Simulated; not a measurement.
All-electron atom: Ir+ in [Xe] 4f14 5d7 6s1.

Method: scalar-relativistic Kohn-Sham, r2SCAN, spin-polarised, spherical densities, finite nucleus; open shells are filled with parallel spins first (spin-orbit coupling, left out, can overturn this in heavy ions); meta-GGA in the generalised Kohn-Sham scheme; Fermi nuclear charge, rms radius 5.4032 fm; computed with a radial shooting solver on a logarithmic mesh with Libxc functionals.

Energy parts (hartree):
| part | energy |
|---|---|
| total | -17825.8211 |
| kinetic | 19810.7885 |
| electron-nucleus | -44204.9768 |
| Hartree | 6914.8578 |
| exchange-correlation | -346.4906 |

Orbitals (lengths in bohr, moments of r in powers of bohr; <r^-3> diverges for s and p1/2; r(90%) holds 90 % of the orbital's charge):
orbital  occ.  eigenvalue (hartree)  <r^-3>  r(90%)       <r^4>
1s up       1             -2800.548       -  0.0318   4.817e-07
1s down     1             -2800.548       -  0.0318   4.817e-07
2s up       1             -491.1780       -   0.114  0.00007129
2s down     1             -491.1677       -   0.114  0.00007129
2p up       3             -426.7084   23050   0.108  0.00005710
2p down     3             -426.7003   23050   0.108  0.00005710
3s up       1             -115.5017       -   0.279    0.002585
3s down     1             -115.5002       -   0.279    0.002585
3p up       3             -96.56422    5234   0.286    0.002820
3p down     3             -96.56187    5234   0.286    0.002820
3d up       5             -75.66638   657.1   0.269    0.002178
3d down     5             -75.66007   657.0   0.269    0.002178
4s up       1             -25.10694       -   0.607     0.05908
4s down     1             -25.09771       -   0.607     0.05909
4p up       3             -18.86826    1237   0.653     0.07876
4p down     3             -18.86000    1236   0.653     0.07873
4d up       5             -11.16374   135.0   0.714      0.1120
4d down     5             -11.15379   135.0   0.714      0.1117
5s up       1              -4.00685       -    1.41       1.736
5s down     1              -3.94373       -    1.40       1.686
4f up       7              -2.61851   24.91   0.870      0.2697
4f down     7              -2.60324   25.00   0.865      0.2616
5p up       3              -2.40521   193.4    1.66       3.326
5p down     3              -2.32334   198.2    1.64       3.171
5d up       5              -0.61238   11.07    2.58       19.56
6s up       1              -0.54013       -    3.82       91.94
5d down     2              -0.50311   11.39    2.61       20.95
6s down     0              -0.42885       -    4.11       122.2
6p up       0              -0.27075   18.10    5.09       289.0
6p down     0              -0.21270   11.63    5.81       487.5

The highest occupied level is 5d down at -13.690 eV. For comparison, the ionisation energy in NIST's Atomic Spectra Database is 17.0 eV (semi-empirical). In exact Kohn-Sham theory the highest level is minus the ionisation energy, but local and semilocal functionals leave it too shallow, through self-interaction and a potential that decays too fast; potentials with the right tail come closer. The spin density at the nucleus is 131.6 e/bohr^3 (1s 0.7, 2s -2.2, 3s 0.9, 4s 4.0, 5s -18.8, 6s 147.1). Summed over all electrons, <r^2> = 51.67 bohr^2, which gives a Langevin (diamagnetic) susceptibility term of -40.9 x 10^-6 cm^3/mol.

The calculation behind this needed 0.36 s of wall time on one thread (processor not recorded).
